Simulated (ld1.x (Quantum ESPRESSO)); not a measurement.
**Pt (Z = 78): TM pseudisation with PBE, scalar-relativistic reference atom.**

Pt (Z = 78), norm-conserving Troullier–Martins (Kleinman–Bylander form), made with ld1.x (Quantum ESPRESSO) 7.5 (PBE, scalar-relativistic). Core [Xe] 4f14, reference 5d9 6s1 6p0. Waves: 6s (bound): rc 1.95 bohr; 6p (bound, empty): rc 3.25 bohr; 5d (bound): rc 1.50 bohr. Local part: all-electron potential smoothed inside 1.65 bohr (lloc = -2). Core correction: a·sin(br)/r model core inside 1.35 bohr.

(1) Estimate the cutoffs (Ry, on a coarse ladder) from which the occupation-weighted sum of valence levels, in a spherical-Bessel basis at the reference potential, stays within 10 and 1 mRy of its value at 400 Ry.

(2) What does a ghost test show?

(3) Tests: 5d9 6s0 6p0; 5d8 6s0 6p0; 5d7 6s0 6p0; 5d8 6s2 6p0; 5d10 6s0 6p0; 5d6 6s0 6p0; 5d9 6s0.5 6p0. Which has the largest error in its energy relative to the reference configuration, and how large is it?

Results:

(1) 40 Ry and 70 Ry.

(2) Ghost state, extra bound levels that the all-electron valence spectrum of the same l lacks: s at -13.1 eV. A true bound ghost makes a file unfit for plane-wave use. The logarithmic derivative shows an extra or strongly shifted pseudo pole above the reference energy (p near 1.59 Ry).

(3) 5d6 6s0 6p0, with -598 meV (all-electron minus pseudo) on +107.03 eV.

Run time: the run behind this took 2.3 s on one thread (processor not recorded).
